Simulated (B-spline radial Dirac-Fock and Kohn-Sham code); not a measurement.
**Binding energies of Cf⁴⁴⁺**

System: Cf⁴⁴⁺, [Kr] 4d10 4f8; nuclear rms radius 5.8435 fm (A = 251).

Input of the calculation (task.json; shells as n, l, electrons):

```json
{"items": [{
  "Z": 98,
  "q": 44,
  "cfg": [[1, 0, 2], [2, 0, 2], [2, 1, 6], [3, 0, 2], [3, 1, 6], [3, 2, 10], [4, 0, 2], [4, 1, 6], [4, 2, 10], [4, 3, 8]],
  "A": 251,
  "rrms": 5.8435,
  "do": ["binding"]
}]}
```

Run with: `python xray_run.py task.json out`

Model: Dirac-Fock ΔSCF + Breit + QED. Program: an atomic code on a B-spline grid. No correlation. Energies are counted from the vacuum level.

All terms are in eV, carry their sign (relaxation lowers the binding energy) and add up to the binding energy; ⟨r⟩ is the mean radius of the orbital in the initial state.

```
subshell  −ε (Koopmans)  relaxation    Gaunt  retardation      QED  binding energy  ⟨r⟩ (bohr)
      1s       137810.0      -85.07  -664.37        64.59  -321.78        136803.4       0.012
      2s        28044.7      -41.51   -84.83         6.84   -55.65         27869.5       0.051
   2p1/2        27143.8      -47.65  -141.58        12.82    -6.26         26961.1       0.041
   2p3/2        21869.1      -40.43   -86.99        21.42    -7.75         21755.4       0.052
      3s         8624.3      -16.11   -18.31         1.58   -13.21          8578.3       0.133
   3p1/2         8215.4      -17.62   -29.68         2.21    -1.94          8168.4       0.125
   3p3/2         6957.5      -14.43   -18.04         4.60    -2.22          6927.4       0.144
   3d3/2         6328.2      -17.63   -13.65         1.39     0.79          6299.1       0.124
   3d5/2         6084.1      -16.57    -9.92         1.52     0.20          6059.3       0.129
      4s         3506.4       -3.23    -5.42         0.54    -3.89          3494.4       0.280
   4p1/2         3317.0       -3.45    -8.47         0.68    -0.54          3305.2       0.277
   4p3/2         2946.4       -2.56    -5.02         1.38    -0.66          2939.5       0.308
   4d3/2         2648.7       -2.92    -3.48         0.40     0.20          2642.9       0.299
   4d5/2         2579.1       -2.63    -2.46         0.45     0.04          2574.5       0.308
      4f         2204.4       -3.29    -0.79         0.11     0.17          2200.6       0.287
```

For the deepest level, K (1s), the Breit terms make up -0.438 % of the binding energy, QED -0.235 % and orbital relaxation -0.062 %.

Going to the tabulated ground configuration of the next ion removes an electron from N6,7 (4f), computed at 2200.6 eV. NIST lists 2130 ± 110 eV as the ionisation energy of this species (theoretical), -70.56 eV from the computed value, within the stated uncertainty.
